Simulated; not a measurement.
Consider the redistribution: `CB([SeH])[SeH]` + `C=C(O)B[SiH3]` → `C=C([SeH])B[SiH3]` + `CB(O)[SeH]`.

Gas-phase electronic energies from the program, PBE0-D4/def2-TZVP geometries. CCSD(T)/CBS is the MP2 limit (def2-TZVPP, def2-QZVPP) plus CCSD(T) − MP2 in def2-TZVPP, frozen cores. Functionals use def2-TZVPP. B3LYP here is the variant with VWN-RPA as its local correlation; programs differ in this. For Se outer-core shells are correlated without core-valence functions, which leaves a few kJ/mol of doubt a bond. Scalar relativity is left out up to krypton. One conformer a species, not always the lowest.

`CB([SeH])[SeH]`:

```xyz
9

C    -0.330    0.516   -1.042
B     0.010    0.000    0.394
Se   -0.564    1.054    1.912
Se    0.981   -1.644    0.716
H     0.588    0.661   -1.620
H    -0.886    1.456   -1.052
H    -0.921   -0.231   -1.583
H    -0.029    0.189    2.974
H     1.150   -2.000   -0.700
```

`C=C(O)B[SiH3]`:

Z-matrix (Å, degrees):
```
Si
B 1 2.018
H 1 1.489 2 110.7
H 1 1.489 2 110.7 3 -120.1
H 1 1.497 2 112.6 3 119.9
C 2 1.535 1 123.6 3 -119.8
H 2 1.195 1 119.1 3 60.2
O 6 1.363 2 122.3 1 -0.1
C 6 1.346 2 119.5 1 179.8
H 8 0.963 6 108.8 2 -0.0
H 9 1.080 6 119.4 2 0.1
H 9 1.086 6 122.0 2 -179.9
```

`C=C([SeH])B[SiH3]`:

Cartesian coordinates in Å:
```
C 2.312 0.092 0.536
C 1.033 0.437 0.305
Se 0.529 2.265 0.540
B 0.049 -0.662 -0.130
Si -1.922 -0.558 -0.528
H 3.077 0.795 0.857
H 2.618 -0.939 0.402
H -0.882 2.058 0.201
H 0.535 -1.754 -0.247
H -2.149 -1.016 -1.929
H -2.559 0.783 -0.383
H -2.642 -1.501 0.375
```

`CB(O)[SeH]`:

Cartesian coordinates in Å:
```
C 0.690 0.375 -0.914
B -0.242 -0.126 0.244
O 0.119 -0.089 1.553
Se -2.009 -0.838 -0.189
H 0.940 1.433 -0.770
H 0.255 0.271 -1.909
H 1.637 -0.177 -0.906
H 0.999 0.273 1.690
H -2.388 -1.123 1.200
```

| level | ΔE (kJ/mol) | difference from CCSD(T)/CBS |
| --- | --- | --- |
| PBE-D4 | -56.2 | 12.3 |
| r2SCAN-D4 | -60.6 | 7.9 |
| PBE0-D4 | -59.5 | 9.0 |
| B3LYP-D4 | -67.8 | 0.7 |
| ωB97X-V | -65.4 | 3.1 |
| ωB97M-V | -68.0 | 0.5 |
| B2PLYP | -69.2 | -0.7 |
| PBE | -55.3 | 13.2 |
| r2SCAN | -60.3 | 8.2 |
| PBE0 | -58.7 | 9.8 |
| B3LYP | -66.4 | 2.1 |
| HF/def2-TZVPP | -75.0 | -6.5 |
| MP2/def2-TZVPP | -73.2 | -4.7 |
| SCS-MP2/def2-TZVPP | -74.1 | -5.6 |
| CCSD/def2-TZVPP | -71.8 | -3.3 |
| CCSD(T)/def2-TZVPP | -69.8 | -1.3 |
| HF/def2-QZVPP | -75.7 | -7.2 |
| MP2/def2-QZVPP | -72.7 | -4.2 |
| SCS-MP2/def2-QZVPP | -73.9 | -5.4 |
| HF/CBS(def2) | -75.8 | -7.3 |
| MP2/CBS(def2) | -71.9 | -3.4 |
| CCSD/CBS(def2) | -70.5 | -2.0 |
| CCSD(T)/CBS | -68.5 | 0 |

Largest T1 diagnostic among the species: 0.014.

From PBE to PBE0 (25 % exact exchange), in def2-TZVPP and without D4, ΔE moves by −3.4 kJ/mol.

CCSD(T)/CBS has its own doubt, a few kJ/mol and more with outer-core shells, so smaller differences from it don't rank the levels.

Wall-clock times of runs on species here (9 to 12 atoms): PBE-D4/def2-TZVPP single point (4 runs), 1.9 to 4.8 s each on 2 to 4 threads; r2SCAN-D4/def2-TZVPP single point (4 runs), 4.1 to 9 s each on 2 to 4 threads; wB97X-V/def2-TZVPP single point (4 runs), 6.5 to 15 s each on 2 to 4 threads; wB97M-V/def2-TZVPP single point (4 runs), 9.5 to 21 s each on 2 to 4 threads; PBE0-D4/def2-TZVP relaxation (4 runs), 42 s to 4.3 min each on 2 to 4 threads, plus one NVIDIA H100 GPU for one of the runs; PBE0-D4/def2-TZVP vibrational analysis (2 runs), 97 s to 4.6 min each on 4 threads. They ran on AMD EPYC 7R13 or Arm Neoverse V1 (where recorded). Some hosts and some GPUs were shared with other jobs. The program was a development build.
